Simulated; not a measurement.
Ti21+, configuration 1s0.75 2s0.25 (fractional occupations, a model configuration).

Method: non-relativistic Kohn-Sham, PBE, spin-polarised, spherical densities, point nucleus; open shells are filled with parallel spins first; computed with a radial shooting solver on a logarithmic mesh with Libxc functionals.

Energy parts (hartree):
total: -196.90839
kinetic: 196.90405
electron-nucleus: -393.52649
Hartree: 4.83224
exchange-correlation: -5.11819

Orbitals (lengths in bohr, moments of r in powers of bohr; <r^-3> diverges for s and p1/2; r(max) is where P^2 peaks):
orbital  occ.  eigenvalue (hartree)  <r^-3>   r(max)  <1/r>     <r^2>
1s up    0.75             -238.5423       -  0.04533  22.04  0.006190
2s up    0.25             -58.15588       -   0.2397  5.433   0.08855
2p up       0             -57.73618   428.7   0.1842  5.425   0.06395
3s up       0             -25.47165       -   0.6011  2.412    0.4389

The highest occupied level is 2s up at -1582.5 eV. The electron density at the nucleus is 2662 e/bohr^3. Spin moment in Bohr magnetons: 1. The spin density at the nucleus is 2662 e/bohr^3 (1s 2559, 2s 104), a Fermi contact field of 1.4e+05 T. Virial ratio -V/T = 2.00002. The density falls to 0.001 e/bohr^3 at r = 0.71 bohr.

Timing: the calculation behind this needed 0.04 s on one thread (processor not recorded).
